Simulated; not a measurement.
Born–Oppenheimer molecular dynamics of FGeH₇Si (10 atoms, charge 0, multiplicity 1). It starts at the highest image of a converged band. Of that band: Neighbouring images differ by up to 1.5 eV, so the band resolves the path poorly. A vibrational analysis at the climbing image gives one clearly imaginary mode, 939i cm⁻¹: a first-order saddle point.

Level of theory: RKS PBE-D4/def2-SVP.

```
ensemble                      : NVE (velocity Verlet)
time step                     : 0.5 fs
steps asked                   : 200
starting velocities drawn for : 300 K
seed                          : 3516
```

Frames 2.5 fs apart, positions in Å, forces in eV/Å.

Velocities at 55.0 fs (Å/ps):

```
Ge -1.02 -5.51 -5.67
Si -8.83 9.92 -0.35
H 3.99 3.28 39.51
H 0.33 -39.27 -32.26
H -14.35 28.37 7.51
H 20.19 6.68 30.38
F 15.93 5.49 18.01
H 22.17 -17.50 33.55
H -5.48 15.58 -5.91
H -7.73 20.34 6.31
```

```xyz
10
Properties=species:S:1:pos:R:3:forces:R:3 time_fs=55.0 energy_less_start_eV=-1.273 T=1532
Ge -0.881 0.930 -0.101 -0.91 -0.33 -0.26
Si 0.514 -1.042 -0.376 0.23 0.62 0.27
H -0.193 2.309 -0.363 -0.01 -0.34 0.12
H -1.385 0.770 1.418 0.08 0.18 -0.91
H -2.109 0.828 -1.141 0.47 0.10 0.59
H 0.872 0.344 2.136 0.13 1.17 0.02
F 0.919 1.306 2.186 0.08 -1.12 0.11
H 1.563 -1.062 -1.480 -0.26 0.02 0.27
H -0.173 -2.365 -0.253 -0.20 -0.04 -0.16
H 1.185 -0.861 0.971 0.39 -0.27 -0.05
10
Properties=species:S:1:pos:R:3:forces:R:3 time_fs=57.5 energy_less_start_eV=-1.342 T=1598
Ge -0.884 0.916 -0.116 -0.64 0.19 -0.83
Si 0.492 -1.016 -0.376 0.74 0.43 0.55
H -0.183 2.307 -0.262 -0.03 -0.37 0.03
H -1.384 0.677 1.319 -0.19 0.10 0.14
H -2.131 0.901 -1.106 0.40 0.02 0.34
H 0.926 0.386 2.212 0.03 -0.34 -0.06
F 0.959 1.319 2.231 0.09 0.39 0.15
H 1.611 -1.104 -1.390 -0.23 0.11 0.01
H -0.194 -2.329 -0.272 -0.30 -0.20 -0.09
H 1.175 -0.819 0.983 0.12 -0.32 -0.24
10
Properties=species:S:1:pos:R:3:forces:R:3 time_fs=60.0 energy_less_start_eV=-1.270 T=1528
Ge -0.887 0.903 -0.131 -0.14 0.68 -1.14
Si 0.472 -0.990 -0.376 0.99 -0.12 0.66
H -0.175 2.283 -0.158 0.03 -0.24 -0.04
H -1.395 0.590 1.228 -0.49 -0.10 1.17
H -2.130 0.976 -1.052 0.01 -0.03 -0.16
H 0.982 0.412 2.284 0.00 -1.04 -0.06
F 0.999 1.332 2.276 0.07 1.07 0.11
H 1.645 -1.140 -1.300 -0.15 0.17 -0.28
H -0.232 -2.304 -0.296 -0.24 -0.08 -0.04
H 1.172 -0.796 0.982 -0.08 -0.30 -0.24
10
Properties=species:S:1:pos:R:3:forces:R:3 time_fs=62.5 energy_less_start_eV=-1.195 T=1456
Ge -0.891 0.889 -0.147 -0.16 0.86 -0.27
Si 0.454 -0.964 -0.374 1.08 -0.91 0.49
H -0.165 2.244 -0.056 0.11 -0.04 -0.06
H -1.433 0.497 1.201 -0.34 -0.07 0.87
H -2.129 1.048 -1.007 -0.36 -0.02 -0.58
H 1.038 0.392 2.353 0.01 0.93 -0.13
F 1.040 1.348 2.323 0.03 -0.93 0.13
H 1.670 -1.166 -1.227 -0.15 0.21 -0.46
H -0.284 -2.283 -0.322 -0.07 0.20 -0.01
H 1.166 -0.790 0.968 -0.16 -0.22 0.01
10
Properties=species:S:1:pos:R:3:forces:R:3 time_fs=65.0 energy_less_start_eV=-1.117 T=1380
Ge -0.894 0.877 -0.163 -0.93 0.93 0.87
Si 0.438 -0.940 -0.371 1.24 -1.63 0.17
H -0.148 2.203 0.042 0.11 0.06 -0.05
H -1.490 0.401 1.221 0.10 0.23 -0.19
H -2.146 1.120 -0.995 -0.21 -0.05 -0.55
H 1.095 0.414 2.414 -0.03 0.62 -0.12
F 1.080 1.362 2.369 0.04 -0.63 0.10
H 1.685 -1.179 -1.180 -0.25 0.26 -0.52
H -0.341 -2.251 -0.349 0.08 0.34 0.01
H 1.150 -0.798 0.955 -0.15 -0.13 0.29
10
Properties=species:S:1:pos:R:3:forces:R:3 time_fs=67.5 energy_less_start_eV=-0.976 T=1245
Ge -0.899 0.865 -0.178 -1.78 1.33 1.33
Si 0.425 -0.919 -0.367 1.51 -2.05 -0.06
H -0.126 2.165 0.137 -0.02 0.00 -0.10
H -1.542 0.319 1.233 0.37 0.47 -0.83
H -2.174 1.188 -1.015 0.32 -0.16 -0.22
H 1.150 0.463 2.470 0.02 -1.33 0.01
F 1.121 1.374 2.416 -0.02 1.31 -0.04
H 1.685 -1.177 -1.163 -0.35 0.28 -0.50
H -0.393 -2.200 -0.375 0.10 0.22 0.01
H 1.125 -0.813 0.958 -0.15 -0.06 0.40
10
Properties=species:S:1:pos:R:3:forces:R:3 time_fs=70.0 energy_less_start_eV=-0.911 T=1182
Ge -0.905 0.855 -0.193 -2.16 1.93 1.35
Si 0.415 -0.903 -0.364 1.81 -2.15 -0.08
H -0.105 2.126 0.226 -0.18 -0.12 -0.19
H -1.573 0.264 1.197 0.37 0.51 -0.88
H -2.184 1.247 -1.048 0.68 -0.27 0.02
H 1.206 0.454 2.524 -0.04 0.16 -0.08
F 1.161 1.389 2.462 0.02 -0.19 0.03
H 1.665 -1.159 -1.177 -0.32 0.26 -0.42
H -0.440 -2.136 -0.400 0.01 -0.10 0.00
H 1.091 -0.832 0.984 -0.18 -0.03 0.25
10
Properties=species:S:1:pos:R:3:forces:R:3 time_fs=72.5 energy_less_start_eV=-0.903 T=1174
Ge -0.913 0.846 -0.206 -1.91 2.43 1.05
Si 0.410 -0.891 -0.361 1.91 -2.11 0.04
H -0.094 2.081 0.303 -0.27 -0.12 -0.27
H -1.583 0.237 1.112 0.07 0.31 -0.36
H -2.155 1.290 -1.080 0.64 -0.27 0.01
H 1.259 0.450 2.574 -0.10 1.14 -0.15
F 1.202 1.405 2.509 0.07 -1.18 0.09
H 1.626 -1.125 -1.216 -0.18 0.19 -0.33
H -0.486 -2.079 -0.426 -0.04 -0.36 -0.02
H 1.047 -0.853 1.024 -0.20 -0.03 -0.06
10
Properties=species:S:1:pos:R:3:forces:R:3 time_fs=75.0 energy_less_start_eV=-0.899 T=1169
Ge -0.922 0.839 -0.218 -1.13 2.72 0.49
Si 0.408 -0.884 -0.357 1.66 -2.17 0.06
H -0.099 2.029 0.366 -0.22 0.04 -0.26
H -1.590 0.229 1.008 -0.48 -0.11 0.57
H -2.090 1.317 -1.114 0.26 -0.13 -0.26
H 1.308 0.499 2.615 0.03 -0.74 -0.01
F 1.243 1.417 2.556 -0.06 0.70 -0.06
H 1.577 -1.079 -1.274 -0.01 0.09 -0.20
H -0.534 -2.041 -0.452 0.08 -0.36 -0.04
H 0.991 -0.876 1.061 -0.12 -0.04 -0.30
10
Properties=species:S:1:pos:R:3:forces:R:3 time_fs=77.5 energy_less_start_eV=-0.849 T=1121
Ge -0.932 0.834 -0.230 -0.47 2.56 0.34
Si 0.409 -0.882 -0.354 1.15 -2.28 -0.20
H -0.116 1.980 0.413 -0.11 0.26 -0.17
H -1.626 0.214 0.935 -0.84 -0.35 1.03
H -2.009 1.337 -1.164 -0.19 0.08 -0.59
H 1.358 0.513 2.656 0.04 -0.76 0.00
F 1.284 1.430 2.603 -0.08 0.71 -0.07
H 1.526 -1.028 -1.343 0.09 0.01 0.00
H -0.576 -2.024 -0.481 0.34 -0.18 -0.03
H 0.928 -0.901 1.081 0.08 -0.05 -0.30
10
Properties=species:S:1:pos:R:3:forces:R:3 time_fs=80.0 energy_less_start_eV=-0.870 T=1142
Ge -0.943 0.832 -0.242 -0.78 1.97 0.89
Si 0.413 -0.884 -0.351 0.65 -2.24 -0.67
H -0.141 1.946 0.449 -0.04 0.41 -0.07
H -1.708 0.182 0.917 -0.51 0.00 0.35
H -1.938 1.360 -1.247 -0.22 0.09 -0.55
H 1.409 0.493 2.696 -0.12 1.15 -0.09
F 1.324 1.446 2.650 0.07 -1.20 0.00
H 1.480 -0.977 -1.413 0.12 -0.06 0.25
H -0.599 -2.018 -0.512 0.51 -0.05 -0.02
H 0.871 -0.929 1.084 0.33 -0.07 -0.09
10
Properties=species:S:1:pos:R:3:forces:R:3 time_fs=82.5 energy_less_start_eV=-0.897 T=1168
Ge -0.954 0.831 -0.253 -1.51 1.55 1.21
Si 0.419 -0.891 -0.350 0.33 -1.95 -1.02
H -0.168 1.936 0.481 -0.09 0.37 -0.08
H -1.819 0.150 0.920 0.06 0.48 -0.51
H -1.877 1.388 -1.360 0.12 -0.12 -0.04
H 1.454 0.526 2.731 -0.03 0.16 -0.03
F 1.365 1.458 2.696 -0.02 -0.21 -0.07
H 1.440 -0.929 -1.467 0.16 -0.10 0.43
H -0.592 -2.016 -0.544 0.47 -0.10 -0.02
H 0.832 -0.962 1.082 0.51 -0.07 0.12
```

Of the whole run (100 fs, mean temperature of the second half 1358 K): The conserved energy stayed within 0.096 meV per atom of its start (net change 0.0022 meV per atom), so the integration is sound. The system heated up, since it started high on the potential surface and ran downhill. A run of 0.1 ps of so small a system gives no equilibrium averages. The orbitals stay closed-shell, which can raise the energy where a bond breaks towards radicals; this wasn't checked here.

Time of the run: 5.1 min on 2 threads of Arm Neoverse V1 (shared host), peak memory 0.13 GiB.
